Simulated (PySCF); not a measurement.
Order these species by their calculated properties.

Each SMILES stands for a single optimised conformer of the isolated species, non-relativistic unless stated. Electronic properties by PySCF.

The conformers computed, where there is a choice (atom-mapped SMILES and torsion angles):
- `[CH2:1]=[C:2]([CH:3][CH3:4])[C:5]([CH3:6])=[O:7]`: C1–C2–C3–C4 1°, C1–C2–C5–C6 157°
- `[CH+:1]=[C:2][C:3]#[C:4][CH2:5][NH:6][CH:7]=[O:8]`: C4–C5–N6–C7 -146°, C5–N6–C7–O8 9°
- `[CH3:1][C@H:2]1[CH:3]=[CH:4][CH2:5][C:6]1[OH:7]`: H–O7–C6–C5 -169°
- `[CH3:1]/[C:2](=[C:3]/[Cl:4])[SiH2:5][C:6]#[N:7]`: C1–C2–Si5–C6 -57°
- `[CH2:1][CH2:2][C:3](=[CH2:4])[C:5]([CH3:6])=[O:7]`: C1–C2–C3–C4 117°, C2–C3–C5–C6 -2°
- `[CH:1]#[C:2][SiH:3][c:4]1[cH:5][cH:6][cH:7][cH:8][cH:9]1`: C2–Si3–C4–C5 5°
- `[CH3:1][O:2][C:3]=[C:4]1[CH2:5][CH2:6][CH2:7]1`: C1–O2–C3–C4 -135°

The conformers of `O=[C]C1CCCC1` [doublet state] and `C[C@@H]1C[CH]CC1=O` [doublet state] aren't listed.

Problem. Rank by isotropic g value, highest first (unrestricted B3LYP/pcH-1, mean-field spin–orbit at GFN2-xTB geometries).
A. `C[C@@H]1C[CH]CC1=O` [radical]
B. `O=[C]C1CCCC1` [radical]
C. `C/C(=[C]/Cl)[SiH2]C#N` [radical]
D. `C[C@H]1C=CC[C]1O` [radical]
E. `C#Cc1ccccc1[SiH2]` [radical]
F. `C=C([CH]C)C(C)=O` [radical]
G. `[C](=[CH+])C#CCNC=O` [radical]

Solution. G (2.00793), C (2.00378), E (2.00358), D (2.00305), A (2.00265), F (2.00246), B (2.00057).

Problem. Give the two extremes of that set as shifts from the free-electron value 2.002319.

Solution. `O=[C]C1CCCC1` [doublet state]: -1750 ppm; `[CH+]=[C]C#CCNC=O` [charge +1 and doublet state]: +5610 ppm.

Problem. Rank by smallest rotational constant, highest first (GFN2-xTB).
A. `[CH2]CC(=C)C(C)=O` [radical]
B. `C[C@H]1C=CC[C]1O` [radical]
C. `CO[C]=C1CCC1` [radical]
D. `c1cc([SiH]C#C)ccc1` [radical]
E. `C/C(=[C]/Cl)[SiH2]C#N` [radical]
F. `C=C([CH]C)C(C)=O` [radical]

Solution. B (1.776 GHz), A (1.609 GHz), F (1.384 GHz), C (1.203 GHz), E (0.814 GHz), D (0.658 GHz).

Problem. Give the two extremes of that set in cm⁻¹.

Solution. `C#C[SiH]c1ccccc1` [doublet state]: 0.0219 cm⁻¹; `C[C@H]1C=CC[C]1O` [doublet state]: 0.0592 cm⁻¹.

Timing: 10 timed runs behind this (inputs of 12 to 16 atoms) took 48 s to 2 min of wall time each (median 63 s), on one thread of various Arm Neoverse and Intel Xeon processors. The hosts were shared with other jobs.
